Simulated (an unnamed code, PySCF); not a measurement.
Ga(F)(OMe)(NH2) (CH5FGaNO), SMILES C[O][Ga]([NH2])[F]. Atoms are numbered in the order given.

```xyz
10

Ga    -0.2962     0.1477     0.2260
F     -1.9684     0.3604     0.7001
O     -0.0186    -1.1046    -1.0063
C      1.2530    -1.4305    -1.5138
H      1.1731    -2.3628    -2.0986
H      1.6510    -0.6496    -2.1915
H      2.0082    -1.6029    -0.7215
N      0.9758     1.1139     1.0681
H      0.7320     1.8854     1.6794
H      1.9305     1.1733     0.7334
```

Geometry optimised at B3LYP-D3(BJ)/def2-SVP. The structure was generated by enumeration; whether it is a known compound was not checked. One conformer was computed; it need not be the lowest.

Two levels are set side by side: PBE-D3(BJ)/def2-SVP (unnamed code) and B3LYP-D3(BJ)/def2-SVP (unnamed code). Each level has its own optimised geometry; the coordinates shown are those of the second. Frequencies come from the Hessian of PySCF at each geometry. Differences are taken from unrounded values.

```csv
quantity,B3LYP-D3(BJ),PBE-D3(BJ),PBE-D3(BJ) minus B3LYP-D3(BJ)
mean bond length (Å),1.343,1.354,0.011
bond Ga1–F2 (Å),1.751,1.763,0.012
bond Ga1–O3 (Å),1.779,1.794,0.015
bond Ga1–N8 (Å),1.806,1.824,0.018
bond O3–C4 (Å),1.407,1.414,0.006
bond C4–H5 (Å),1.103,1.112,0.009
bond C4–H6 (Å),1.108,1.116,0.008
bond C4–H7 (Å),1.108,1.117,0.008
bond N8–H9 (Å),1.014,1.023,0.009
bond N8–H10 (Å),1.013,1.023,0.009
highest harmonic wavenumber (cm⁻¹),3690,3592,-98
mean harmonic wavenumber (cm⁻¹),1248,1220,-28
zero-point energy (kcal/mol),42.81,41.86,-0.95
```

Exact exchange shortens and stiffens bonds; PBE has none. Differences between two approximate levels are no errors against the true value.
